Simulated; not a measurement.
Correlation energies from several functionals, in hartree. Species: Ru3+ [Kr] 4d5; Fr+ [Rn]; He [He]; Zr4+ [Kr]; Rb [Kr] 5s1. Calculated with a radial shooting solver on a logarithmic mesh with Libxc functionals: non-relativistic Kohn-Sham, r2SCAN, spin-polarised, spherical densities, point nucleus; meta-GGA in the generalised Kohn-Sham scheme. Every spin shell is full or empty, so the densities are truly spherical. Functionals are evaluated on that one density, not self-consistently.

functional     Ru3+      Fr+         He     Zr4+       Rb
PW92        -3.9157  -9.0605   -0.11213  -3.4744  -3.3448
VWN5        -3.9339  -9.0963   -0.11253  -3.4900  -3.3598
PZ          -3.9071  -9.0712   -0.11194  -3.4727  -3.3428
PBE         -2.1374  -5.3635  -0.041449  -1.8565  -1.8002
PBEsol      -2.4264  -5.9951  -0.052005  -2.1183  -2.0558
LYP         -2.0491  -4.6944  -0.043754  -1.8254  -1.7821
P86         -2.4196  -6.0261  -0.043333  -2.1156  -2.0503
PW91        -2.3180  -5.7503  -0.045349  -2.0196  -1.9521
AM05        -3.6413  -8.5490  -0.097577  -3.2183  -3.0925
OP (B88)    -1.9861  -4.6085  -0.051435  -1.7765  -1.7201
revTPSS     -2.1639  -5.4055  -0.045725  -1.8838  -1.8292
SCAN        -2.1204  -5.3786  -0.037809  -1.8420  -1.7966
r2SCAN      -2.1355  -5.3989  -0.037809  -1.8581  -1.8112
B95         -2.5965  -6.6685  -0.041849  -2.2744  -2.1634

Time and hardware: 5 timed runs behind this took 0.06 to 0.25 s of wall time each (median 0.16 s), on one thread (processor not recorded).
